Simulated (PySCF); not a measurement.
ThH2, singlet: data card

These are results of PBE0 in PySCF with Th Stuttgart RSC 1997 with ECP60, H def2-TZVP; scalar-relativistic core potentials, no spin–orbit coupling; density-fitted integrals, not measurements.

The structure is a higher-order saddle point with 2 imaginary modes (one degenerate set).

```json
{"Point group": "D∞h", "Bond lengths": "Th–H 2.076 Å (×2)", "Bond angles": "H–Th–H 180.0°", "Zero-point energy (real modes)": "17.3 kJ/mol", "Principal polarisabilities": "93.6, 136.2, 136.2 bohr³", "Principal quadrupole moments (Buckingham, traceless) about the centre of mass": "-11.02, 5.51, 5.51 D Å", "Rotational constants": "1.94 cm⁻¹", "Lowest empty level": "-2.45 eV", "Dipole moment": "0.00 D", "Highest occupied level": "-4.89 eV"}
```

Harmonic modes (masses in u: Th 232.038, H 1.008):
| symmetry | ω (cm⁻¹) | IR (km/mol, summed over degenerate members) | μ (u) | type |
| --- | --- | --- | --- | --- |
| πu | 590i | – | 1.02 | bend |
| σu+ | 1383 | 842 | 1.02 | stretch |
| σg+ | 1503 | 0.0 | 1.01 | stretch |

In D∞h the vibrations span πu + σu+ + σg+. The σg+ mode carries no infrared intensity, as symmetry demands. With a centre of inversion only u modes can be infrared active and only g modes Raman active.

Charges (e):
| atom | Mulliken | Löwdin | polar tensor | Mayer order to Th1 |
| --- | --- | --- | --- | --- |
| Th1 | 0.35 | 0.35 | 0.81 | – |
| H2,3 | -0.18 | -0.18 | -0.40 | 0.97 |

Mulliken populations on Th1 (electrons outside its core potential): s 5.63, p 12.30, d 11.25, f 0.47.

Outer orbital energies (eV). occupied: -25.04, -25.04, -24.88, -8.87, -6.58, -4.89; empty: -2.45, -2.45, -2.09, -2.09.

This need not be the most stable arrangement of these atoms. At this level a broken-symmetry Ms = 0 minimum of C2v symmetry lies 65 kJ/mol below this structure. At the minimum of this search the closed-shell solution is unstable towards spin polarisation, so a lower open-shell solution exists. No spin–orbit coupling is included, which matters more the heavier the element.

The final relaxation and frequency run took about 40 core-seconds on a shared host.
